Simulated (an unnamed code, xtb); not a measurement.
Breaking the B1–I3 bond in BHI2 (SMILES IBI) (multiplicity 1 held, fragments rigid). Energies count from the point at 2.114 Å.
Geometry at that point (charge 0, multiplicity 1):
```xyz
4

B     -0.704    -0.427    -0.464
H     -1.583    -0.960    -1.043
I     -0.404     1.643    -0.767
I      0.501    -1.585     0.830
```

```
level                                   energy at R = 6.763 Å (kcal/mol)  cost
--------------------------------------  --------------------------------  ----
GFN2-xTB                                                           92.89     -
R-HF/def2-SVP                                                     148.45     -
U-HF/def2-SVP                                                      59.84     -
R-MP2/def2-SVP                                                    101.18     -
U-MP2/def2-SVP                                                     86.94     -
R-SCS-MP2/def2-SVP                                                 91.64     -
U-SCS-MP2/def2-SVP                                                 84.52     -
R-CCSD/def2-SVP                                                   100.99     -
U-CCSD/def2-SVP                                                    81.59     -
R-CCSD(T)/def2-SVP                                                 37.51     -
U-CCSD(T)/def2-SVP                                                 83.76     -
R-CCSDT/def2-SVP                                                   85.01     -
R-CCSDT(Q)/def2-SVP                                                81.03     -
CASSCF(6,4)/def2-SVP                                               71.14     -
SC-NEVPT2 on CASSCF(6,4)/def2-SVP                                  86.15    ×2
FIC-NEVPT4(SD) on CASSCF(6,4)/def2-SVP                             83.67    ×1
FIC-MRCISD on CASSCF(6,4)/def2-SVP                                 81.08     -
FIC-MRCISD+Q on CASSCF(6,4)/def2-SVP                               83.05    ×1
```

The rows run from 37.51 (R-CCSD(T)/def2-SVP) to 148.45 kcal/mol (R-HF/def2-SVP). At this long bond R-CCSD (100.99) ends too high and R-CCSD(T) (37.51) falls far too low, which is a failure of these methods on a closed-shell reference and not the bond's true energy. In def2-SVP the value moves U-HF 59.84, U-MP2 86.94, U-CCSD 81.59, U-CCSD(T) 83.76, a shift of 23.92 from U-HF to U-CCSD(T).

Restricted levels (R-, RO-) in cc, def2 and unpolarised 6-31G sets keep to the state of the molecule at rest. U- levels take the lowest unrestricted solution at each point, which mixes spins at long bonds. Active spaces are followed from a long bond inwards. Levels need not reach the same state.

Frozen-core correlation. Filled d and f shells under p-block atoms count as core.

Doubts at one or more of the structures used: a restricted determinant that unrestricted orbitals would lower (R-HF/def2-SVP, R-MP2/def2-SVP, R-SCS-MP2/def2-SVP, R-CCSD/def2-SVP, R-CCSD(T)/def2-SVP, R-CCSDT/def2-SVP, R-CCSDT(Q)/def2-SVP); a spin-contaminated determinant (U-HF/def2-SVP, U-MP2/def2-SVP, U-SCS-MP2/def2-SVP, U-CCSD/def2-SVP, U-CCSD(T)/def2-SVP); other coupled-cluster roots lie near (R-CCSD/def2-SVP, R-CCSD(T)/def2-SVP, R-CCSDT/def2-SVP, R-CCSDT(Q)/def2-SVP); T1 above 0.05 (R-CCSD/def2-SVP, R-CCSD(T)/def2-SVP, R-CCSDT/def2-SVP, R-CCSDT(Q)/def2-SVP); active orbitals that take no part (CASSCF(6,4)/def2-SVP, SC-NEVPT2 on CASSCF(6,4)/def2-SVP, FIC-NEVPT4(SD) on CASSCF(6,4)/def2-SVP, FIC-MRCISD on CASSCF(6,4)/def2-SVP, FIC-MRCISD+Q on CASSCF(6,4)/def2-SVP).

Programs: unnamed code (Gaussian basis) for Hartree–Fock, density functionals and correlated methods; xtb for the GFN methods. Values without a source in brackets are computed. In def2 rows elements past Kr take small-core potentials, without spin–orbit coupling. The GFN methods have no spin term and hold the electronic entropy of 300 K.

Costs are rough ratios of core time to FIC-NEVPT4(SD) on CASSCF(6,4)/def2-SVP (about 7 s over the structures, on one shared machine); a dash marks a level with no comparable run of its own.

The unnamed code is an electronic-structure program.
